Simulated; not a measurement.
Consider the substitution at a C–O bond: `CC[O][Sn]([CH3])([Cl])[Cl]` + `OC(F)(F)F` → `CCOC(F)(F)F` + `[CH3][Sn]([OH])([Cl])[Cl]`.

Gas-phase electronic energies from the program, PBE0-D4/def2-TZVP geometries. CBS: MP2 limit from def2 TZ/QZ plus the TZ coupled-cluster correction, frozen cores. DFT in def2-TZVPP. B3LYP here is the variant with VWN-RPA as its local correlation; programs differ in this. HSE06 is defined as in plane-wave codes. def2 core potentials past Kr. For Sn outer-core shells are correlated without core-valence functions, which leaves a few kJ/mol of doubt a bond. One conformer a species, not always the lowest.

`CC[O][Sn]([CH3])([Cl])[Cl]`:

Z-matrix (Å, degrees):
```
C
C 1 1.511
H 1 1.092 2 110.8
H 1 1.093 2 110.2 3 120.2
H 1 1.094 2 111.4 3 -120.5
O 2 1.417 1 113.1 3 55.2
H 2 1.097 1 110.1 3 179.3
H 2 1.095 1 110.1 3 -62.7
Sn 6 1.941 2 123.3 1 66.9
C 9 2.110 6 110.0 2 156.5
Cl 9 2.323 6 109.6 2 -81.4
Cl 9 2.323 6 106.6 2 33.0
H 10 1.089 9 108.4 6 51.9
H 10 1.088 9 108.9 6 171.8
H 10 1.089 9 108.8 6 -67.9
```

`OC(F)(F)F`:

Z-matrix (Å, degrees):
```
C
F 1 1.340
F 1 1.319 2 108.6
O 1 1.341 2 112.3 3 -120.0
F 1 1.340 2 106.5 3 116.8
H 4 0.964 1 109.1 2 -59.9
```

`CCOC(F)(F)F`:

Z-matrix (Å, degrees):
```
C
C 1 1.504
H 1 1.091 2 110.8
H 1 1.092 2 109.6 3 -119.7
H 1 1.091 2 110.8 3 120.6
O 2 1.437 1 107.4 3 -60.4
H 2 1.093 1 111.4 3 58.8
H 2 1.093 1 111.4 3 -179.5
C 6 1.332 2 116.1 1 179.5
F 9 1.343 6 112.8 2 -60.5
F 9 1.343 6 112.8 2 60.0
F 9 1.323 6 108.5 2 179.7
```

`[CH3][Sn]([OH])([Cl])[Cl]`:

Z-matrix (Å, degrees):
```
C
Sn 1 2.108
H 1 1.089 2 108.5
H 1 1.089 2 108.6 3 119.9
H 1 1.088 2 108.9 3 -120.0
O 2 1.943 1 109.9 3 -55.9
Cl 2 2.320 1 113.0 3 64.3
Cl 2 2.320 1 113.0 3 -176.1
H 6 0.961 2 113.8 1 -179.7
```

| level | ΔE (kcal/mol) | difference from CCSD(T)/CBS |
| --- | --- | --- |
| LDA (SPW92) | -2.8 | -0.1 |
| PBE-D4 | -2.4 | 0.3 |
| BLYP-D4 | -2.3 | 0.4 |
| r2SCAN-D4 | -3.2 | -0.5 |
| B97M-V | -3.1 | -0.4 |
| PBE0-D4 | -2.6 | 0.1 |
| B3LYP-D4 | -2.6 | 0.1 |
| r2SCANh-D4 | -3.2 | -0.5 |
| r2SCAN0-D4 | -3.3 | -0.6 |
| HSE06-D4 | -2.6 | 0.1 |
| BHLYP-D4 | -2.9 | -0.2 |
| CAM-B3LYP-D4 | -3.4 | -0.7 |
| ωB97X-V | -3.4 | -0.7 |
| ωB97M-V | -3.3 | -0.6 |
| B2PLYP | -3.8 | -1.1 |
| PBE-QIDH | -3.2 | -0.5 |
| PBE | -3.6 | -0.9 |
| revPBE | -4.1 | -1.4 |
| BLYP | -4.7 | -2.0 |
| r2SCAN | -3.6 | -0.9 |
| PBE0 | -3.8 | -1.1 |
| B3LYP | -4.6 | -1.9 |
| r2SCANh | -3.7 | -1.0 |
| r2SCAN0 | -3.8 | -1.1 |
| HSE06 | -3.8 | -1.1 |
| BHLYP | -4.8 | -2.1 |
| CAM-B3LYP | -4.7 | -2.0 |
| LC-ωPBE | -4.2 | -1.5 |
| RPA@PBE/def2-TZVPP | -2.8 | -0.1 |
| HF/def2-SVP | -3.0 | -0.3 |
| CCSD/def2-SVP | -1.3 | 1.4 |
| CCSD(T)/def2-SVP | -0.9 | 1.8 |
| HF/def2-TZVPP | -5.2 | -2.5 |
| MP2/def2-TZVPP | -2.4 | 0.3 |
| SCS-MP2/def2-TZVPP | -2.9 | -0.2 |
| CCSD(T)/def2-TZVPP | -2.7 | 0.0 |
| HF/def2-QZVPP | -5.3 | -2.6 |
| MP2/def2-QZVPP | -2.4 | 0.3 |
| SCS-MP2/def2-QZVPP | -3.0 | -0.3 |
| CCSD/CBS(def2) | -3.2 | -0.5 |
| CCSD(T)/CBS | -2.7 | 0 |

(1) What do rigid-rotor, harmonic-oscillator terms from PBE0-D4/def2-TZVP frequencies (298.15 K, 1 bar) make of the CCSD(T)/CBS value? (Estimate.)

Largest T1 diagnostic among the species: 0.012.

Results:

(1) The calculation gave: ΔZPE = -0.2 kcal/mol, ΔH = -2.9 kcal/mol, ΔS = 3 J/(mol·K), ΔG = -3.1 kcal/mol. Modes under 50 cm⁻¹ make the entropy rough.

In def2-TZVPP, CCSD(T) changes the Hartree–Fock value by +2.5 kcal/mol (the triples alone add +0.4 kcal/mol) and MP2 changes it by +2.8 kcal/mol. Leaving LDA and LC-ωPBE aside and taking each functional with its dispersion term where it has one, the values, not all of them listed here, spread over 1.8 kcal/mol, from B2PLYP to revPBE-D4. LDA lies +0.8 kcal/mol from PBE without D4. The D4 term adds +2.0 kcal/mol with B3LYP and +1.2 kcal/mol with PBE0; it sums over pairs of atoms, weighted by their polarisabilities, and B3LYP, whose exchange is more repulsive, gets the larger term.

CCSD(T)/CBS has its own doubt, a few kJ/mol and more with outer-core shells, so smaller differences from it don't rank the levels.

Wall-clock times of runs on species here (6 to 15 atoms): revPBE-D4/def2-TZVPP single point (4 runs), 1.3 to 2.7 s each on 2 to 4 threads, plus one NVIDIA H100 GPU for 2 of the runs; CAM-B3LYP-D4/def2-TZVPP single point (4 runs), 1.6 to 7 s each on 2 to 4 threads, plus one NVIDIA H100 GPU for 2 of the runs; PBE-D4/def2-TZVPP single point (4 runs), 1.4 to 4.8 s each on 2 to 4 threads, plus one NVIDIA H100 GPU for 2 of the runs; r2SCANh-D4/def2-TZVPP single point (4 runs), 2.8 to 7 s each on 2 to 4 threads, plus one NVIDIA H100 GPU for 2 of the runs; wB97M-V/def2-TZVPP single point (4 runs), 4.2 to 15 s each on 2 to 4 threads, plus one NVIDIA H100 GPU for 2 of the runs; PBE0-D4/def2-TZVP vibrational analysis (4 runs), 60 s to 2.9 min each on 2 to 4 threads, plus one NVIDIA H100 GPU for 2 of the runs. The processor wasn't recorded. Some GPUs were shared, so the times are rough. The program was a development build.
